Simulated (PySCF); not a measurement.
Species: Ga(CNMe)H3, C2H6GaN.
Bonds: Ga1–C2, C2–N3, N3–C4. Hydrogens: H8, H9, H10 on Ga1; H5, H6, H7 on C4.

Computed, not measured: PySCF 2.14.0, PBE0-D3(BJ)/def2-SVP geometry optimisation, gas phase.

Task: Give the optimised bond lengths and angles.

Result: 
| bond | length (Å) |
| --- | --- |
| Ga1–C2 | 2.122 |
| Ga1–H8, Ga1–H9, Ga1–H10 | 1.581 |
| C2–N3 | 1.161 |
| N3–C4 | 1.407 |
| C4–H5, C4–H6, C4–H7 | 1.099 |

Bonds in one row agree within 0.01 Å and their mean is given. A selection of angles:
| angle | degrees |
| --- | --- |
| C2–Ga1–H8 | 99.1 |
| H8–Ga1–H9 | 117.7 |
| Ga1–C2–N3 | 179.4 |
| C2–N3–C4 | 179.8 |
| N3–C4–H5 | 109.7 |
| H5–C4–H6 | 109.2 |

Ga1 (gallium bonded to C and 3 H) is distorted tetrahedral (angles from 98.8° to 117.8°). The 2 C–N bonds span 1.161 Å (C2–N3) to 1.407 Å (N3–C4), a spread of 0.246 Å. The 4 heavy atoms lie on one line within 0.05 Å.

Point group: C3v (every atom within 0.08 Å of its image). Whether it is a minimum is left open (no frequencies).

Time and hardware: the PBE0-D3(BJ)/def2-SVP geometry optimisation behind this (10 atoms in its input) took 77 s on one thread of Intel Xeon at 2.5 GHz, with a peak memory of 0.41 GiB. The host was shared with other jobs, which can slow a run.
